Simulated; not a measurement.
Consider the formal exchange of groups at the Sn–C bond: `[SnH3][CH2][SnH3]` + `C#CC` → `CC#[C][SnH3]` + `[CH3][SnH3]`.

Isolated molecules relaxed with PBE0-D4/def2-TZVP; ΔE leaves out vibrations. CCSD(T)/CBS adds triple-zeta CCSD(T) − MP2 to the extrapolated MP2 energy (def2 sets, frozen cores). This one scheme is used for every species. DFT in def2-TZVPP. B3LYP here is the variant with VWN-RPA as its local correlation; programs differ in this. def2 core potentials past Kr. For Sn outer-core shells are correlated without core-valence functions, which leaves a few kJ/mol of doubt a bond.

`[SnH3][CH2][SnH3]`:

Z-matrix (Å, degrees):
```
Sn
C 1 2.141
H 1 1.709 2 109.5
H 1 1.710 2 110.3 3 120.2
H 1 1.709 2 109.5 3 -119.6
Sn 2 2.141 1 115.2 3 59.7
H 2 1.092 1 108.4 3 -178.7
H 2 1.092 1 108.4 3 -61.9
H 6 1.709 2 109.5 1 -59.7
H 6 1.709 2 109.5 1 59.9
H 6 1.710 2 110.3 1 -179.9
```

`C#CC`:

```xyz
7

C    -1.154    0.579    1.106
C    -0.340    0.170    0.326
C     0.644   -0.323   -0.618
H    -1.876    0.941    1.799
H     0.180   -0.553   -1.579
H     1.426    0.420   -0.789
H     1.119   -1.234   -0.244
```

`CC#[C][SnH3]`:

```xyz
10

C    -0.327   -1.983   -1.215
C    -0.126   -0.759   -0.466
C     0.042    0.262    0.159
Sn    0.332    2.010    1.232
H     0.429   -2.728   -0.954
H    -0.262   -1.798   -2.290
H    -1.310   -2.412   -1.005
H    -1.146    2.459    1.950
H     0.861    3.225    0.161
H     1.508    1.724    2.429
```

`[CH3][SnH3]`:

Z-matrix (Å, degrees):
```
C
Sn 1 2.140
H 1 1.090 2 110.0
H 1 1.090 2 110.0 3 -120.0
H 1 1.090 2 110.0 3 120.0
H 2 1.709 1 110.1 3 -59.7
H 2 1.709 1 110.1 3 -179.7
H 2 1.709 1 110.1 3 60.3
```

(1) Is it downhill or uphill in electronic energy at CCSD(T)/CBS, and by how much? (Estimate.)

(2) What do these levels give: PBE-D4, r2SCAN-D4, PBE0-D4, ωB97X-V, ωB97M-V, r2SCAN, PBE0, B3LYP, MP2/def2-TZVPP, CCSD/def2-TZVPP, MP2/def2-QZVPP, HF/CBS(def2)? (An estimate is asked.)

Largest T1 diagnostic among the species: 0.013.

Results:

(1) The program gave: Downhill: ΔE = -0.30 eV.

(2) The program gave: PBE-D4 -0.33, r2SCAN-D4 -0.37, PBE0-D4 -0.35, ωB97X-V -0.37, ωB97M-V -0.35, r2SCAN -0.38, PBE0 -0.37, B3LYP -0.40, MP2/def2-TZVPP -0.35, CCSD/def2-TZVPP -0.37, MP2/def2-QZVPP -0.31, HF/CBS(def2) -0.47 eV.

In def2-TZVPP, CCSD(T) changes the Hartree–Fock value by +0.11 eV (the triples alone add +0.01 eV) and MP2 changes it by +0.12 eV. The D4 term adds +0.05 eV with B3LYP and +0.03 eV with PBE0; it sums over pairs of atoms, weighted by their polarisabilities, and B3LYP, whose exchange is more repulsive, gets the larger term.

Wall-clock times of runs on species here (7 to 11 atoms): PBE-D4/def2-TZVPP single point (4 runs), 0.7 to 8 s each; B97M-V/def2-TZVPP single point (3 runs), 2.2 to 17 s each; wB97X-V/def2-TZVPP single point (4 runs), 2.1 to 18 s each; wB97M-V/def2-TZVPP single point (4 runs), 2.6 to 26 s each; MP2/def2-QZVPP single point (3 runs), 4.7 to 55 s each; CCSD(T)/def2-TZVPP single point (4 runs), 7 s to 6.6 min each. They ran on 2 to 4 threads of Arm Neoverse V1 or Intel Xeon Platinum 8488C (where recorded). Some hosts were shared with other jobs. The program was a development build.
